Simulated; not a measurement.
Reactions of BrH$_{5}$OSi$_{2}$, SMILES `O[SiH2][SiH2]Br`.

Program: an electronic-structure code. Geometries: PBE0-D4/def2-TZVP. ΔE: electronic, gas phase. CCSD(T)/CBS adds triple-zeta CCSD(T) − MP2 to the extrapolated MP2 energy (def2 sets, frozen cores). This one scheme is used for every species, atoms too. DFT in def2-TZVPP. Open shells (•) are unrestricted, without spin–orbit coupling. Spin–orbit coupling would lower the free atoms: clearly for Br. Bonds to Br are less sure, by a few kJ/mol each and by 10 to 20 or more in all where they break to atoms, as the def2 sets lack core-valence functions. Scalar relativity is left out up to krypton. One conformer a species, not always the lowest.

```json
{"reaction": "`O[SiH2][SiH2]Br` + `[OH][AlH2]` → `[AlH2][O][SiH2]Br` + `O[SiH3]`", "CCSD(T)/CBS(def2) (kJ/mol)": "-126"}
{"reaction": "`O[SiH2][SiH2]Br` + `CBr` → `O[SiH2]CBr` + `[SiH3]Br`", "CCSD(T)/CBS(def2) (kJ/mol)": "-6"}
{"reaction": "`O[SiH2][SiH2]Br` + H₂O → `O[SiH2][SiH2]O` + HBr", "CCSD(T)/CBS(def2) (kJ/mol)": "?"}
{"reaction": "`O[SiH2][SiH2]Br` → Br• + `O[SiH2][SiH2]`•", "CCSD(T)/CBS(def2) (kJ/mol)": "?"}
{"reaction": "`O[SiH2][SiH2]Br` + `FC[SiH2]S` → `O[SiH2][SiH2]S` + `FC[SiH2]Br`", "CCSD(T)/CBS(def2) (kJ/mol)": "0"}
{"reaction": "`O[SiH2][SiH2]Br` + HCl → `O[SiH2][SiH2]Cl` + HBr", "CCSD(T)/CBS(def2) (kJ/mol)": "?"}
{"reaction": "`O[SiH2][SiH2]Br` + `BO` → `BO[SiH2]Br` + `O[SiH3]`", "CCSD(T)/CBS(def2) (kJ/mol)": "-92"}
{"reaction": "`O[SiH2][SiH2]Br` → `O[SiH3]` + `[SiH]Br`", "CCSD(T)/CBS(def2) (kJ/mol)": "190"}
{"reaction": "`O[SiH2][SiH2]Br` + HBr → `Br[SiH2]Br` + `O[SiH3]`", "CCSD(T)/CBS(def2) (kJ/mol)": "-95"}
```

Q: Fill in the missing values. (An estimate is asked.)

A: Computed: `O[SiH2][SiH2]Br` + H₂O → `O[SiH2][SiH2]O` + HBr: +21.0 kJ/mol; `O[SiH2][SiH2]Br` → Br• + `O[SiH2][SiH2]`•: +409.9 kJ/mol; `O[SiH2][SiH2]Br` + HCl → `O[SiH2][SiH2]Cl` + HBr: +3.8 kJ/mol.

Largest T1 diagnostic: 0.014, for `O[SiH2][SiH2]`•.

Wall-clock times of runs on species here (2 to 10 atoms): PBE0-D4/def2-TZVPP single point (20 runs), 0.2 to 5 s each; PBE0-D4/def2-TZVP relaxation (20 runs), 0.65 to 43 s each; CCSD(T)/def2-TZVPP single point (20 runs), 0.25 s to 6.3 min each; PBE0-D4/def2-TZVP vibrational analysis (19 runs), 0.8 s to 3 min each. They ran on 2 to 4 threads of various AMD EPYC, Arm Neoverse and Intel Xeon processors (where recorded). Some hosts were shared, so the times are rough. The program was a development build.
